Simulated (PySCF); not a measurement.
The aim was a calculation of C4H10Ga (SMILES C[CH2][Ga+][CH2]C), charge +1, singlet, at a GFN2-xTB geometry (such geometries of metal compounds can be far from the true shape) with HF/3-21G (PySCF).

The PySCF input:
```python
from pyscf import gto, scf

mol = gto.M(
    atom='''
Ga   -0.06165786    0.01176005    0.13691187
C     1.66909608   -0.90750982    0.97669008
C     1.78074598   -2.36640149    0.56561244
H     1.56043898   -0.79232305    2.06129048
H     2.51939496   -0.31357011    0.62240419
H     1.87194044   -2.47910199   -0.51618546
H     0.92989129   -2.95379643    0.91461952
H     2.67964241   -2.78814035    1.01681932
C    -1.79398570    0.94519176   -0.68341230
C    -1.45537834    2.29066249   -1.30409025
H    -2.49524523    1.04233967    0.15336149
H    -2.19064808    0.23896438   -1.42173093
H    -0.74454729    2.19248551   -2.12653161
H    -1.05381448    2.98882992   -0.56776613
H    -1.86629550    2.48750637   -1.48645666
''',
    basis='3-21g',
    charge=1,
    spin=0,
    verbose=4,
)

mf = scf.RHF(mol)
mf.kernel()
mf.analyze()
```

Output, abridged:

```
PySCF version 2.14.0

[INPUT] verbose = 4
[INPUT] num. atoms = 15
[INPUT] num. electrons = 64
[INPUT] charge = 1
[INPUT] spin (= nelec alpha-beta = 2S) = 0
[INPUT] symmetry False subgroup None
[INPUT] Mole.unit = angstrom
[INPUT] Symbol           X                Y                Z      unit          X                Y                Z       unit  Magmom
[...]
nuclear repulsion = 318.157884068204
number of shells = 50
number of NR pGTOs = 144
number of NR cGTOs = 78
basis = 3-21g
ecp = {}

******** <class 'pyscf.scf.hf.RHF'> ********
method = RHF
initial guess = minao
damping factor = 0
level_shift factor = 0
DIIS = <class 'pyscf.scf.diis.CDIIS'>
diis_start_cycle = 1
diis_space = 8
diis_damp = 0
SCF conv_tol = 1e-09
SCF conv_tol_grad = None
SCF max_cycles = 50
direct_scf = True
direct_scf_tol = 1e-13
Set gradient conv threshold to 3.16228e-05
Initial guess from minao.
init E= -2068.66648478134
[...]
cycle= 1 E= -2068.94200826736  delta_E= -0.276  |g|= 0.422  |ddm|= 3.29
[...]
cycle= 2 E= -2069.00831606317  delta_E= -0.0663  |g|= 0.145  |ddm|= 0.747
[...]
cycle= 3 E= -2069.01491474703  delta_E= -0.0066  |g|= 0.0443  |ddm|= 0.177
[...]
cycle= 4 E= -2069.01584729483  delta_E= -0.000933  |g|= 0.00738  |ddm|= 0.083
[...]
cycle= 5 E= -2069.01587520942  delta_E= -2.79e-05  |g|= 0.0026  |ddm|= 0.0166
[...]
cycle= 6 E= -2069.01587774878  delta_E= -2.54e-06  |g|= 0.000463  |ddm|= 0.00409
[...]
cycle= 7 E= -2069.01587785249  delta_E= -1.04e-07  |g|= 0.000138  |ddm|= 0.000926
[...]
cycle= 8 E= -2069.01587786555  delta_E= -1.31e-08  |g|= 5.97e-05  |ddm|= 0.000326
[...]
cycle= 9 E= -2069.01587786817  delta_E= -2.61e-09  |g|= 1.57e-05  |ddm|= 0.000169
[...]
cycle= 10 E= -2069.01587786845  delta_E= -2.8e-10  |g|= 4.16e-06  |ddm|= 5.65e-05
[...]
Extra cycle  E= -2069.01587786844  delta_E= 3.18e-12  |g|= 1.88e-06  |ddm|= 8.99e-06
converged SCF energy = -2069.01587786844
**** SCF Summaries ****
Total Energy =                       -2069.015877868442203
Nuclear Repulsion Energy =             318.157884068203543
One-electron Energy =                -3501.909537016073500
Two-electron Energy =                 1114.735775079427412
Two-electron Coulomb Energy =         1212.523032287034994
DFT Exchange-Correlation Energy =      -97.787257207607581
HOMO-LUMO gap [eV] =                    11.121583230235673
**** MO energy ****
[...]
 ** Mulliken pop on meta-lowdin orthogonal AOs  **
 ** Mulliken pop  **
 ** Mulliken atomic charges  **
charge of    0Ga =      0.92573
charge of    1C =     -0.29024
charge of    2C =     -0.25822
charge of    3H =      0.12983
charge of    4H =      0.12976
charge of    5H =      0.10026
charge of    6H =      0.10054
charge of    7H =      0.13034
charge of    8C =     -0.26846
charge of    9C =     -0.39704
charge of   10H =      0.12760
charge of   11H =      0.12753
charge of   12H =      0.12294
charge of   13H =      0.12312
charge of   14H =      0.19630

WARN: System has nonzero charge 1; the dipole moment is origin-dependent.
Location of origin: [0. 0. 0.]

Dipole moment(X, Y, Z, Debye):  0.05602, -0.09556,  0.49146
```

Task: Why isn't this the intended calculation, and what should change?

Result: Atom 15 was placed far too close to atom 10. The run ends without an error, but with the wrong result: -2069.01588 Eh against -2070.03114 Eh for the correct input (637.1 kcal/mol). Signs: nuclear repulsion 318.16 Eh in place of 313.25 Eh. Mend: move it back to a bonding distance.
```diff
     atom='''
-Ga   -0.06165786    0.01176005    0.13691187
-C     1.66909608   -0.90750982    0.97669008
-C     1.78074598   -2.36640149    0.56561244
-H     1.56043898   -0.79232305    2.06129048
-H     2.51939496   -0.31357011    0.62240419
-H     1.87194044   -2.47910199   -0.51618546
-H     0.92989129   -2.95379643    0.91461952
-H     2.67964241   -2.78814035    1.01681932
-C    -1.79398570    0.94519176   -0.68341230
-C    -1.45537834    2.29066249   -1.30409025
-H    -2.49524523    1.04233967    0.15336149
-H    -2.19064808    0.23896438   -1.42173093
-H    -0.74454729    2.19248551   -2.12653161
-H    -1.05381448    2.98882992   -0.56776613
-H    -1.86629550    2.48750637   -1.48645666
+Ga   -0.061658    0.011760    0.136912
+C     1.669096   -0.907510    0.976690
+C     1.780746   -2.366401    0.565612
+H     1.560439   -0.792323    2.061290
+H     2.519395   -0.313570    0.622404
+H     1.871940   -2.479102   -0.516185
+H     0.929891   -2.953796    0.914620
+H     2.679642   -2.788140    1.016819
+C    -1.793986    0.945192   -0.683412
+C    -1.455378    2.290662   -1.304090
+H    -2.495245    1.042340    0.153361
+H    -2.190648    0.238964   -1.421731
+H    -0.744547    2.192486   -2.126532
+H    -1.053814    2.988830   -0.567766
+H    -2.368528    2.728093   -1.709349
 ''',
```
